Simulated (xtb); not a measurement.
CH$_{9}$AlO$_{2}$Si$_{2}$, triplet, at the geometry of the source list (GFN-xTB shapes and energies of metal compounds can be far from the true ones) (a higher spin typed on purpose: for a closed-shell molecule this is an excited state); GFN2-xTB with ALPB(water) (xtb 6.7.1).

This input is right and runs as meant.

Here is a job for xtb.
```
$ xtb mol.xyz --gfn 2 --chrg 0 --uhf 2 --alpb water --json

# file mol.xyz
15

Al     0.23320000     0.34140000     0.33050000
C      1.06240000     1.71050000     1.50460000
H      1.71880000     1.27540000     2.25640000
H      0.28880000     2.28290000     2.01720000
H      1.64360000     2.42470000     0.92000000
O     -0.89230000     0.82120000    -0.81940000
Si    -1.96860000     1.22190000    -1.97150000
H     -3.29470000     0.88970000    -1.44550000
H     -1.65000000     0.45990000    -3.18450000
H     -1.81570000     2.66310000    -2.18920000
O      0.60780000    -1.29360000     0.44710000
Si     0.94690000    -2.88110000     0.51610000
H     -0.28510000    -3.57150000     0.90400000
H      1.99350000    -3.05390000     1.52560000
H      1.41140000    -3.29080000    -0.81140000
```

It converges to -19.45630 Eh.

Edit:
```diff
 # file mol.xyz
-15
+16
+H    -0.28510000   -3.57150000    0.90400000
```

**Question.** Predict the outcome of the edited job.

**Answer.** The line of atom 13 was pasted twice. The program stops before any SCF cycle: `-1- Found *very* short distance of  0.000E+00 for H13-H14`.

Edit:
```diff
-H      1.99350000    -3.05390000     1.52560000
+H     1.26088000   -2.93294000    0.81895000
```

**Question.** What happens when this is run?

**Answer.** Atom 14 was placed far too close to atom 12. The run ends without an error, but with the wrong result: -3.81934 Eh against -19.45630 Eh for the correct input (15.64 Eh). Signs: gap 1.18 eV in place of 1.70 eV; gradient norm 75.687 Eh/bohr in place of 0.072 Eh/bohr.

Edit:
```diff
 # file mol.xyz
-15
+16
```

**Question.** Predict the outcome of the edited job.

**Answer.** The first line of the XYZ file counts one atom too many. The program stops before any SCF cycle: `-1- Error: Atom number missmatch in xyz file`.

Edit:
```diff
-$ xtb mol.xyz --gfn 2 --chrg 0 --uhf 2 --alpb water --json
+$ xtb mol.xyz --gfn 2 --chrg 0 --uhf 3 --alpb water --json
```

**Question.** What does the program do after this edit?

**Answer.** --uhf was given the multiplicity, not the number of unpaired electrons. The program accepts it and gives the same energy as the correct input, -19.45630 Eh, so here the slip does no harm.
